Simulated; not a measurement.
The geometry has D2d symmetry (within 0.05 Å) and had no frequency check at the DFT level, so a distortion to lower symmetry isn't ruled out.

Species: Si29H32(CH3)4 nanodot, groups spread as far apart as possible (charge 0, multiplicity 1).

The numbers are results of PBE-D3(BJ)/def2-SVP, not measurements. No frequencies were computed at this level.

Input:
```yaml
crystal:
  periodic: [false, false, false]
  atoms:
    - { symbol: Si, position_ang: [0.000179, -0.000085, 0.000134] }
    - { symbol: Si, position_ang: [-1.387417, -1.378803, 1.41053] }
    - { symbol: Si, position_ang: [-1.387506, 1.386458, -1.402359] }
    - { symbol: Si, position_ang: [1.379364, -1.397221, -1.400269] }
    - { symbol: Si, position_ang: [1.396382, 1.388158, 1.392325] }
    - { symbol: Si, position_ang: [-2.735493, -2.71775, -0.043604] }
    - { symbol: Si, position_ang: [-2.735928, -0.056819, -2.730447] }
    - { symbol: Si, position_ang: [-2.720238, 0.072036, 2.74613] }
    - { symbol: Si, position_ang: [-2.717874, 2.734024, 0.060275] }
    - { symbol: Si, position_ang: [-0.070744, -2.739733, -2.726641] }
    - { symbol: Si, position_ang: [0.056004, -2.719138, 2.746658] }
    - { symbol: Si, position_ang: [0.054553, 2.718792, -2.74812] }
    - { symbol: Si, position_ang: [-0.038385, 2.737662, 2.728584] }
    - { symbol: Si, position_ang: [2.719303, -2.734962, 0.062513] }
    - { symbol: Si, position_ang: [2.721087, 0.037272, -2.744667] }
    - { symbol: Si, position_ang: [2.738468, -0.053563, 2.728481] }
    - { symbol: Si, position_ang: [2.733222, 2.719505, -0.079214] }
    - { symbol: Si, position_ang: [-4.112566, -1.461805, -1.473857] }
    - { symbol: Si, position_ang: [-4.094361, 1.490474, 1.501786] }
    - { symbol: Si, position_ang: [-1.48968, -4.104919, -1.472769] }
    - { symbol: Si, position_ang: [-1.494698, -1.490868, -4.088079] }
    - { symbol: Si, position_ang: [-1.463213, 1.498229, 4.097538] }
    - { symbol: Si, position_ang: [-1.449934, 4.113065, 1.477866] }
    - { symbol: Si, position_ang: [1.463804, -4.103304, 1.501536] }
    - { symbol: Si, position_ang: [1.485762, -1.466254, 4.097914] }
    - { symbol: Si, position_ang: [1.470034, 1.458159, -4.107321] }
    - { symbol: Si, position_ang: [1.482702, 4.09402, -1.516572] }
    - { symbol: Si, position_ang: [4.104807, -1.48237, 1.487384] }
    - { symbol: Si, position_ang: [4.103669, 1.452238, -1.505536] }
    - { symbol: H, position_ang: [-3.569877, 0.822125, -3.578912] }
    - { symbol: H, position_ang: [-3.555237, -0.802433, 3.598167] }
    - { symbol: H, position_ang: [0.803996, -3.581148, -3.572066] }
    - { symbol: H, position_ang: [-0.823157, -3.548594, 3.599339] }
    - { symbol: H, position_ang: [-0.82535, 3.553059, -3.59528] }
    - { symbol: H, position_ang: [0.846292, 3.572461, 3.570271] }
    - { symbol: H, position_ang: [3.551654, -0.847296, -3.590677] }
    - { symbol: H, position_ang: [3.579345, 0.826762, 3.568632] }
    - { symbol: H, position_ang: [-4.848495, -2.362366, -2.381985] }
    - { symbol: H, position_ang: [-5.208803, -0.756956, -0.801686] }
    - { symbol: H, position_ang: [-5.205985, 0.799183, 0.84094] }
    - { symbol: H, position_ang: [-4.810156, 2.399138, 2.418124] }
    - { symbol: H, position_ang: [-2.396333, -4.829732, -2.383933] }
    - { symbol: H, position_ang: [-0.797652, -5.209971, -0.801747] }
    - { symbol: H, position_ang: [-2.406347, -2.397621, -4.808367] }
    - { symbol: H, position_ang: [-0.807935, -0.810548, -5.18861] }
    - { symbol: H, position_ang: [-2.365961, 2.411248, 4.821178] }
    - { symbol: H, position_ang: [-0.775948, 0.814418, 5.195576] }
    - { symbol: H, position_ang: [-2.341878, 4.854963, 2.389515] }
    - { symbol: H, position_ang: [-0.746511, 5.204569, 0.796553] }
    - { symbol: H, position_ang: [0.7618, -5.206249, 0.837408] }
    - { symbol: H, position_ang: [2.365017, -4.83033, 2.416209] }
    - { symbol: H, position_ang: [0.800324, -0.768835, 5.188543] }
    - { symbol: H, position_ang: [2.389506, -2.370415, 4.831114] }
    - { symbol: H, position_ang: [0.775712, 0.765465, -5.195338] }
    - { symbol: H, position_ang: [2.375451, 2.357782, -4.844085] }
    - { symbol: H, position_ang: [0.798694, 5.210516, -0.856402] }
    - { symbol: H, position_ang: [2.388031, 4.803676, -2.441095] }
    - { symbol: H, position_ang: [4.823108, -2.385863, 2.406947] }
    - { symbol: H, position_ang: [5.214907, -0.797972, 0.8169] }
    - { symbol: H, position_ang: [5.201612, 0.751487, -0.831839] }
    - { symbol: H, position_ang: [4.837314, 2.344414, -2.423631] }
    - { symbol: C, position_ang: [-3.814183, -3.787625, 1.117865] }
    - { symbol: H, position_ang: [-4.474646, -4.448701, 0.563257] }
    - { symbol: H, position_ang: [-4.435274, -3.165938, 1.757044] }
    - { symbol: H, position_ang: [-3.197481, -4.407573, 1.76296] }
    - { symbol: C, position_ang: [3.814357, 3.800884, 1.069257] }
    - { symbol: H, position_ang: [4.444916, 3.18602, 1.705762] }
    - { symbol: H, position_ang: [3.198562, 4.418992, 1.717026] }
    - { symbol: H, position_ang: [4.465626, 4.464506, 0.506861] }
    - { symbol: C, position_ang: [-3.798319, 3.810359, -1.093557] }
    - { symbol: H, position_ang: [-4.426335, 3.19229, -1.729485] }
    - { symbol: H, position_ang: [-3.182728, 4.428096, -1.741819] }
    - { symbol: H, position_ang: [-4.452209, 4.473911, -0.53414] }
    - { symbol: C, position_ang: [3.789895, -3.818725, -1.093563] }
    - { symbol: H, position_ang: [3.168817, -4.449, -1.724312] }
    - { symbol: H, position_ang: [4.457081, -4.470454, -0.535948] }
    - { symbol: H, position_ang: [4.40358, -3.204578, -1.747071] }
basis:
  gaussian: { orbitals: def2-svp }
hamiltonian:
  xc: pbe
  dispersion: d3bj
relax:
  max_steps: 150
  f_tol: 0.02
scf:
  lower_state_search: "off"
```

Output:

```
Functional definition: PBE
these checks for a lower state are left out or cut short: stability, starts, cluster_reference, orbital_swaps, neighbouring_geometries, increment
8868 factors; their error is unknown
mean field evaluation 1: about -233095.9433 eV, gradient 1.1e2 eV
mean field evaluation 2: about -233018.4770 eV, gradient 1.9e2 eV
mean field evaluation 4: about -233125.0258 eV, gradient 3.2e1 eV
mean field evaluation 8: about -233128.4586 eV, gradient 1.1e0 eV
mean field evaluation 16: about -233127.4609 eV, gradient 2.6e-2 eV
mean field -233127.46088868 eV, -8567.2761681905 hartree, gradient 6.4e-6 eV, S^2 0.000000; 0 other end points of the search recorded, 0 dependent functions left out
reference -233127.46099316 eV, -8567.2761720299 hartree; 237, 237 occupied and 561, 561 virtual orbitals, 8868 factors
relax step   1: F+E_penalty+E_count = -233133.17722717 eV  Δ(F+E_penalty+E_count) = +0.000e0 eV  max|allowed force component| = 6.993e-1 eV/Å  Δτ_max = 0.0000 Å  (24 SCF iters, accepted)
these checks for a lower state are left out or cut short: stability, starts, cluster_reference, orbital_swaps, neighbouring_geometries, increment
8868 factors; their error is unknown
mean field evaluation 32: about -233128.1710 eV, gradient 7.1e-3 eV
mean field -233128.17104230 eV, -8567.3022658548 hartree, gradient 8.4e-7 eV, S^2 0.000000; 0 other end points of the search recorded, 0 dependent functions left out
reference -233128.17114699 eV, -8567.3022697021 hartree; 237, 237 occupied and 561, 561 virtual orbitals, 8868 factors
relax step   2: F+E_penalty+E_count = -233133.97659969 eV  Δ(F+E_penalty+E_count) = -7.994e-1 eV  max|allowed force component| = 3.572e-1 eV/Å  Δτ_max = 0.1931 Å  (23 SCF iters, accepted)
these checks for a lower state are left out or cut short: stability, starts, cluster_reference, orbital_swaps, neighbouring_geometries, increment
8868 factors; their error is unknown
mean field -233128.49964011 eV, -8567.3143416015 hartree, gradient 1.7e-6 eV, S^2 0.000000; 0 other end points of the search recorded, 0 dependent functions left out
reference -233128.49974505 eV, -8567.3143454581 hartree; 237, 237 occupied and 561, 561 virtual orbitals, 8868 factors
relax step   3: F+E_penalty+E_count = -233134.28291405 eV  Δ(F+E_penalty+E_count) = -3.063e-1 eV  max|allowed force component| = 4.709e-2 eV/Å  Δτ_max = 0.1163 Å  (20 SCF iters, accepted)
these checks for a lower state are left out or cut short: stability, starts, cluster_reference, orbital_swaps, neighbouring_geometries, increment
8868 factors; their error is unknown
mean field -233128.50213114 eV, -8567.3144331452 hartree, gradient 2.8e-6 eV, S^2 0.000000; 0 other end points of the search recorded, 0 dependent functions left out
reference -233128.50223607 eV, -8567.3144370013 hartree; 237, 237 occupied and 561, 561 virtual orbitals, 8868 factors
relax step   4: F+E_penalty+E_count = -233134.28590331 eV  Δ(F+E_penalty+E_count) = -2.989e-3 eV  max|allowed force component| = 3.627e-2 eV/Å  Δτ_max = 0.0196 Å  (21 SCF iters, accepted)
these checks for a lower state are left out or cut short: stability, starts, cluster_reference, orbital_swaps, neighbouring_geometries, increment
8868 factors; their error is unknown
mean field -233128.50104913 eV, -8567.3143933819 hartree, gradient 1.6e-6 eV, S^2 0.000000; 0 other end points of the search recorded, 0 dependent functions left out
reference -233128.50115404 eV, -8567.3143972375 hartree; 237, 237 occupied and 561, 561 virtual orbitals, 8868 factors
relax step   5: F+E_penalty+E_count = -233134.28678951 eV  Δ(F+E_penalty+E_count) = -8.862e-4 eV  max|allowed force component| = 2.985e-3 eV/Å  Δτ_max = 0.0099 Å  (15 SCF iters, accepted)
Total energy: -233134.28689443 eV, -8567.5270192749 hartree
Atom 0 at     0.000024    -0.000047    -0.000004 Å, force     0.000053    -0.000017     0.000002 eV/Å
Atom 1 at    -1.360422    -1.351372     1.356199 Å, force     0.000611     0.000662     0.000044 eV/Å
Atom 2 at    -1.360252     1.359460    -1.348187 Å, force     0.000656    -0.000667    -0.000073 eV/Å
Atom 3 at     1.352368    -1.369569    -1.345996 Å, force    -0.000607     0.000629    -0.000043 eV/Å
Atom 4 at     1.368598     1.361198     1.337966 Å, force    -0.000691    -0.000587     0.000068 eV/Å
Atom 5 at    -2.751707    -2.734315     0.045543 Å, force    -0.002596    -0.002442    -0.000270 eV/Å
Atom 6 at    -2.724308    -0.006464    -2.703617 Å, force    -0.000538    -0.000339     0.000820 eV/Å
Atom 7 at    -2.708407     0.022382     2.719824 Å, force    -0.000500     0.000767    -0.000526 eV/Å
Atom 8 at    -2.734869     2.750905    -0.028962 Å, force    -0.002260     0.002751     0.000219 eV/Å
Atom 9 at    -0.020753    -2.727018    -2.700860 Å, force    -0.000606    -0.000341     0.000494 eV/Å
Atom 10 at     0.004959    -2.706735     2.720896 Å, force     0.000233    -0.000230    -0.000543 eV/Å
Atom 11 at     0.004482     2.706681    -2.721600 Å, force     0.000697     0.000247     0.000328 eV/Å
Atom 12 at     0.011740     2.726019     2.701705 Å, force    -0.000234     0.000623    -0.000948 eV/Å
Atom 13 at     2.735102    -2.751875    -0.025664 Å, force     0.002407    -0.002804     0.000579 eV/Å
Atom 14 at     2.708658    -0.013275    -2.718808 Å, force     0.000321     0.000111     0.000684 eV/Å
Atom 15 at     2.725501    -0.002943     2.702425 Å, force     0.000099    -0.000542    -0.000301 eV/Å
Atom 16 at     2.750811     2.735798     0.009062 Å, force     0.002985     0.002190    -0.000496 eV/Å
Atom 17 at    -4.079060    -1.466382    -1.438421 Å, force     0.000170    -0.000982     0.001068 eV/Å
Atom 18 at    -4.060890     1.493622     1.465266 Å, force     0.000168     0.000769    -0.001391 eV/Å
Atom 19 at    -1.492499    -4.070869    -1.437612 Å, force    -0.000803     0.000153     0.001215 eV/Å
Atom 20 at    -1.485822    -1.480689    -4.066839 Å, force     0.000835     0.000882    -0.001560 eV/Å
Atom 21 at    -1.453501     1.489201     4.076043 Å, force     0.000941    -0.000902     0.001497 eV/Å
Atom 22 at    -1.455504     4.079691     1.443839 Å, force    -0.001182     0.000005    -0.000811 eV/Å
Atom 23 at     1.466856    -4.069572     1.466645 Å, force     0.000814     0.000184    -0.001105 eV/Å
Atom 24 at     1.476261    -1.457259     4.077220 Å, force    -0.000642     0.000689     0.001603 eV/Å
Atom 25 at     1.460798     1.448865    -4.086431 Å, force    -0.000767    -0.000715    -0.001550 eV/Å
Atom 26 at     1.485052     4.060341    -1.479356 Å, force     0.000613    -0.000203     0.001512 eV/Å
Atom 27 at     4.070378    -1.484282     1.451540 Å, force    -0.000239    -0.000639    -0.001366 eV/Å
Atom 28 at     4.070208     1.456064    -1.471861 Å, force    -0.000042     0.000993     0.000866 eV/Å
Atom 29 at    -3.596645     0.873961    -3.571332 Å, force    -0.000321     0.000550    -0.000271 eV/Å
Atom 30 at    -3.581157    -0.852885     3.592323 Å, force    -0.000300    -0.000457     0.000276 eV/Å
Atom 31 at     0.854939    -3.605870    -3.566788 Å, force     0.000493    -0.000296    -0.000302 eV/Å
Atom 32 at    -0.875830    -3.573461     3.593854 Å, force    -0.000616    -0.000295     0.000298 eV/Å
Atom 33 at    -0.876574     3.578395    -3.589294 Å, force    -0.000482     0.000304    -0.000278 eV/Å
Atom 34 at     0.897914     3.599355     3.562542 Å, force     0.000584     0.000317     0.000236 eV/Å
Atom 35 at     3.576526    -0.899834    -3.584769 Å, force     0.000295    -0.000647    -0.000268 eV/Å
Atom 36 at     3.603425     0.878520     3.563427 Å, force     0.000302     0.000516     0.000317 eV/Å
Atom 37 at    -4.716797    -2.435454    -2.408948 Å, force     0.000142    -0.000355    -0.000012 eV/Å
Atom 38 at    -5.194648    -0.742213    -0.732743 Å, force    -0.000080    -0.000198    -0.000538 eV/Å
Atom 39 at    -5.189249     0.780223     0.768997 Å, force     0.000160    -0.000028     0.000308 eV/Å
Atom 40 at    -4.681339     2.468262     2.441448 Å, force    -0.000136     0.000270    -0.000168 eV/Å
Atom 41 at    -2.465667    -4.699521    -2.409995 Å, force    -0.000293    -0.000048     0.000113 eV/Å
Atom 42 at    -0.778816    -5.193265    -0.732060 Å, force    -0.000037     0.000088    -0.000421 eV/Å
Atom 43 at    -2.463858    -2.453221    -4.684244 Å, force    -0.000339    -0.000310     0.000175 eV/Å
Atom 44 at    -0.772823    -0.773032    -5.186120 Å, force    -0.000387    -0.000338    -0.000211 eV/Å
Atom 45 at    -2.422341     2.467987     4.698058 Å, force    -0.000257     0.000361    -0.000127 eV/Å
Atom 46 at    -0.738636     0.778126     5.191958 Å, force    -0.000302     0.000338     0.000152 eV/Å
Atom 47 at    -2.416949     4.721239     2.419412 Å, force    -0.000430    -0.000329     0.000083 eV/Å
Atom 48 at    -0.734419     5.192426     0.730530 Å, force    -0.000317     0.000197     0.000672 eV/Å
Atom 49 at     0.744236    -5.191076     0.768807 Å, force     0.000066     0.000002     0.000536 eV/Å
Atom 50 at     2.435575    -4.699173     2.442827 Å, force     0.000280     0.000060    -0.000012 eV/Å
Atom 51 at     0.765320    -0.734679     5.188250 Å, force     0.000467    -0.000505     0.000397 eV/Å
Atom 52 at     2.447145    -2.429810     4.705740 Å, force     0.000360    -0.000429    -0.000352 eV/Å
Atom 53 at     0.740313     0.730591    -5.194099 Å, force     0.000461     0.000436    -0.000328 eV/Å
Atom 54 at     2.434032     2.416076    -4.719551 Å, force     0.000459     0.000315     0.000301 eV/Å
Atom 55 at     0.777723     5.191536    -0.781509 Å, force    -0.000162    -0.000350    -0.000158 eV/Å
Atom 56 at     2.454278     4.676937    -2.463358 Å, force     0.000143     0.000300     0.000207 eV/Å
Atom 57 at     4.695118    -2.452022     2.431848 Å, force     0.000228    -0.000157    -0.000162 eV/Å
Atom 58 at     5.195680    -0.776918     0.744268 Å, force    -0.000264     0.000116     0.000271 eV/Å
Atom 59 at     5.188793     0.736594    -0.766123 Å, force     0.000145     0.000197    -0.000686 eV/Å
Atom 60 at     4.703735     2.417032    -2.453134 Å, force    -0.000257     0.000372    -0.000066 eV/Å
Atom 61 at    -3.832054    -3.806783     1.194034 Å, force     0.000880     0.000889    -0.001131 eV/Å
Atom 62 at    -4.496463    -4.467205     0.601266 Å, force     0.000795     0.000793    -0.001228 eV/Å
Atom 63 at    -4.459567    -3.161436     1.841480 Å, force     0.002404    -0.000310     0.001866 eV/Å
Atom 64 at    -3.191283    -4.438114     1.842309 Å, force    -0.000267     0.002315     0.001890 eV/Å
Atom 65 at     3.836763     3.817572     1.143452 Å, force    -0.000796    -0.000957    -0.001209 eV/Å
Atom 66 at     4.468051     3.177586     1.792542 Å, force    -0.002306     0.000301     0.001849 eV/Å
Atom 67 at     3.199044     4.453529     1.790221 Å, force     0.000282    -0.002355     0.001844 eV/Å
Atom 68 at     4.497605     4.473806     0.542112 Å, force    -0.000676    -0.000926    -0.001244 eV/Å
Atom 69 at    -3.815778     3.830075    -1.170626 Å, force     0.000978    -0.000802     0.001097 eV/Å
Atom 70 at    -4.452068     3.188602    -1.813339 Å, force     0.002401     0.000258    -0.001961 eV/Å
Atom 71 at    -3.175287     4.456748    -1.823679 Å, force    -0.000317    -0.002324    -0.001883 eV/Å
Atom 72 at    -4.471651     4.495239    -0.573668 Å, force     0.000845    -0.000773     0.001201 eV/Å
Atom 73 at     3.808285    -3.839197    -1.166879 Å, force    -0.000884     0.000854     0.001231 eV/Å
Atom 74 at     3.163346    -4.471065    -1.810484 Å, force     0.000304     0.002367    -0.001819 eV/Å
Atom 75 at     4.468842    -4.499538    -0.569739 Å, force    -0.000848     0.000716     0.001280 eV/Å
Atom 76 at     4.439508    -3.202313    -1.819083 Å, force    -0.002297    -0.000287    -0.001784 eV/Å
Dipole moment:    -0.000237     0.000115    -0.000012 e Å
Checks for a lower state left out: stability, starts, cluster_reference, orbital_swaps, neighbouring_geometries, increment
```

Cost: roughly 17 core-minutes.
